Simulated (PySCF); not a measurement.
C$_{4}$H$_{8}$O$_{2}$S, charge +1, doublet, at a GFN2-xTB geometry (a state made from the parent by changing its charge; the spin is typed, not shown lowest). Base run: PySCF with MP2/6-31G.

Here is a job for PySCF.
```python
from pyscf import gto, scf, mp

mol = gto.Mole()
mol.atom = '''
    O     1.58426261    0.87244591   -0.69385620
    S     0.62846265    0.41611043    0.25219912
    O     0.77092695    0.68694499    1.63898277
    C    -1.10509964    0.92985171   -0.31407686
    C    -1.57533113   -0.32285741   -0.99232587
    C    -1.15979275   -1.48809120   -0.10526657
    C     0.33548013   -1.43942329    0.00523214
    H    -1.60648182    1.16065827    0.62430257
    H    -1.01402086    1.80610178   -0.95092812
    H    -2.66486713   -0.26981489   -1.11531638
    H    -1.13880551   -0.41867607   -1.98892930
    H    -1.45046683   -2.45498247   -0.53614791
    H    -1.62989171   -1.41450173    0.87786405
    H     0.76419537   -1.97151335    0.85067432
    H     0.87187997   -1.64704436   -0.91909486
'''
mol.basis = '6-31g'
mol.charge = 1
mol.spin = 1
mol.verbose = 4
mol.build()

mf = scf.UHF(mol)
mf.kernel()

pt = mp.MP2(mf)
pt.kernel()
print('E(MP2) = %.10f' % pt.e_tot)
mf.analyze()
```

Q: The base was run again with changes. Order these runs by total energy, lowest first: method = ccsd | method = cisd | frozen = 12.

A: method = ccsd (ΔE vs base (mEh) -33.883), frozen = 12 (ΔE vs base (mEh) 46.157), method = cisd (ΔE vs base (mEh) 107.1)

Open shells are given as the SCF converged; they aren't shown to be the lowest states, and a large step between rows can be another state.
